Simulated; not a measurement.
Coupled-cluster diagnostics for Fe(1,2-C2B9H11)(CO)3 (C₅H₁₁B₉FeO₃).

Geometry of the singlet (PBE-D4/def2-SVP):

```
atom   x (Å)   y (Å)   z (Å)
 Fe1  -0.901   0.539  -1.269
  C2   0.829   1.116  -0.183
  B3  -0.270  -1.388  -0.556
  B4   1.317  -0.760   1.783
  B5   1.353  -1.548   0.183
  B6   2.058   0.059   0.384
  B7  -0.313  -0.069   2.016
  C8   1.010  -0.309  -0.925
  B9   1.039   0.978   1.496
 B10  -1.340  -0.491   0.616
 B11  -0.584   1.175   0.772
 B12  -0.113  -1.651   1.201
 H13   1.270   2.003  -0.656
 H14  -0.504  -2.326  -1.281
 H15   2.013  -1.145   2.692
 H16   2.064  -2.454  -0.174
 H17   3.200   0.336   0.124
 H18  -0.800   0.052   3.116
 H19   1.561  -0.331  -1.874
 H20   1.522   1.908   2.092
 H21  -2.512  -0.732   0.796
 H22  -1.077   2.240   1.062
 H23  -0.451  -2.701   1.693
 C24  -1.815  -0.591  -2.282
 O25  -2.458  -1.281  -2.949
 C26  -0.408   1.535  -2.672
 O27  -0.074   2.179  -3.574
 C28  -2.327   1.524  -0.914
 O29  -3.289   2.133  -0.717
```

Correlated methods freeze 22 core orbitals; core or outer-core shells of Fe are correlated, in sets that lack core-valence functions.

Estimate the CCSD(T) correlation energy, the shares of MP2 and (T), T1 and the reference's ⟨S²⟩ for: charge 0, singlet, own geometry in def2-SVP; and the rough time on 2 threads of AMD EPYC 7R13 on a shared host and a share (18 GiB) of an NVIDIA H100 80GB HBM3.


| state | basis | correlation (eV) | MP2 share (%) | (T) share (%) | T1 | ⟨S²⟩ (pure) | wall time |
| --- | --- | --- | --- | --- | --- | --- | --- |
| charge 0, singlet, own geometry | def2-SVP | -77.464 | 94.8 | 5.5 | 0.047 | 0.00 (0.00) | 35 s |
Customary marks for T1 are 0.02 (closed shells), 0.045 (open shells) and about 0.05 (3d metals). T1 exceeds 0.02 in 1 of 1 rows and 0.045 in 1; the higher it lies, the less the single-reference result can be trusted.
